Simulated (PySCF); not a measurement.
## Basis-set dependence of population analyses: `CCCC[N+](=O)[O-]`

Compound: C4H9NO2.
Bonds: C1–C2, C2–C3, C3–C4, C4–N5, N5–O6 (double), N5–O7. Hydrogens: H8, H9, H10 on C1; H11, H12 on C2; H13, H14 on C3; H15, H16 on C4.

PBE0 throughout (PySCF), one geometry, spherical d and f functions. The structure is a single PBE0-D3(BJ)/def2-SVP conformer in the gas phase; no vibrational or solvent corrections. Atoms taken as equivalent share a column and are averaged. The first 7 of 10 kinds of atom are listed.

Mulliken charges (e):

```tsv
basis	functions	C1	C2	C3	C4	N5	O6/O7	H8/H9/H10
pcSseg-0	81	-0.650	-0.533	-0.516	-0.186	+0.180	-0.308	+0.236
cc-pVDZ	143	-0.098	-0.108	-0.092	+0.089	+0.218	-0.254	+0.049
def2-SVP	143	-0.101	-0.110	-0.109	+0.111	+0.181	-0.249	+0.050
aug-cc-pVDZ	242	+0.503	+0.432	+0.475	+1.058	+0.898	-0.734	-0.151
def2-TZVP	271	-0.413	-0.189	-0.238	-0.169	+0.412	-0.304	+0.132
```

IAO charges (e):

```tsv
basis	functions	C1	C2	C3	C4	N5	O6/O7	H8/H9/H10
pcSseg-0	81	-0.429	-0.271	-0.272	-0.209	+0.488	-0.348	+0.145
cc-pVDZ	143	-0.415	-0.249	-0.253	-0.204	+0.567	-0.380	+0.138
def2-SVP	143	-0.406	-0.245	-0.248	-0.196	+0.568	-0.382	+0.135
aug-cc-pVDZ	242	-0.427	-0.256	-0.257	-0.207	+0.582	-0.394	+0.142
def2-TZVP	271	-0.429	-0.258	-0.259	-0.207	+0.584	-0.394	+0.143
```

Hirshfeld charges (e):

```
      basis  functions      C1      C2      C3      C4      N5   O6/O7  H8/H9/H10
   pcSseg-0         81  -0.104  -0.051  -0.050  -0.013  +0.271  -0.202     +0.034
    cc-pVDZ        143  -0.112  -0.062  -0.060  -0.021  +0.258  -0.191     +0.037
   def2-SVP        143  -0.115  -0.064  -0.062  -0.021  +0.267  -0.197     +0.038
aug-cc-pVDZ        242  -0.124  -0.075  -0.073  -0.028  +0.230  -0.183     +0.042
  def2-TZVP        271  -0.120  -0.071  -0.069  -0.024  +0.234  -0.187     +0.040
```

Some averages cover members that differ in this geometry, most widely: H8/H9/H10, Mulliken in aug-cc-pVDZ -0.188 to -0.130; O6/O7, Mulliken in aug-cc-pVDZ -0.753 to -0.716; H8/H9/H10, Mulliken in def2-TZVP +0.116 to +0.146 e.

Q: Which scheme is steadiest as the basis changes?

A: Largest range over the bases for any column: Hirshfeld 0.04 e, IAO 0.10 e, Mulliken 1.24 e. Hirshfeld charges move least and Mulliken charges most, counted in e.

Q: How much do the charges still move between the two largest bases, aug-cc-pVDZ and def2-TZVP?

A: At most, over all atoms: Mulliken 1.227 e, IAO 0.002 e, Hirshfeld 0.004 e.

Q: What do the same runs give for the total energy, the frontier levels and the dipole moment?

A: 
| basis | energy (Eh) | HOMO (eV) | LUMO (eV) | μ (D) |
| --- | --- | --- | --- | --- |
| pcSseg-0 | -361.6606 | -8.57 | -1.89 | 3.86 |
| cc-pVDZ | -362.5725 | -8.25 | -1.38 | 3.42 |
| def2-SVP | -362.2817 | -8.39 | -1.54 | 3.52 |
| aug-cc-pVDZ | -362.6017 | -8.59 | -1.80 | 3.66 |
| def2-TZVP | -362.6904 | -8.57 | -1.70 | 3.61 |

The dipole is fixed by the density alone, so its range of 0.44 D shows that the density itself changes with the basis, not only its division among atoms.

Wall times with 16 atoms in the input: PBE0/pcSseg-0 NMR shielding, 11 s; PBE0/def2-SVP NMR shielding, 22 s; PBE0/cc-pVDZ NMR shielding, 24 s; PBE0/aug-cc-pVDZ NMR shielding, 53 s; PBE0/def2-TZVP NMR shielding, 64 s. They ran on one thread of Arm Neoverse N1. The times give a sense of scale, and aren't a controlled comparison. The hosts were shared, so the times are rough.
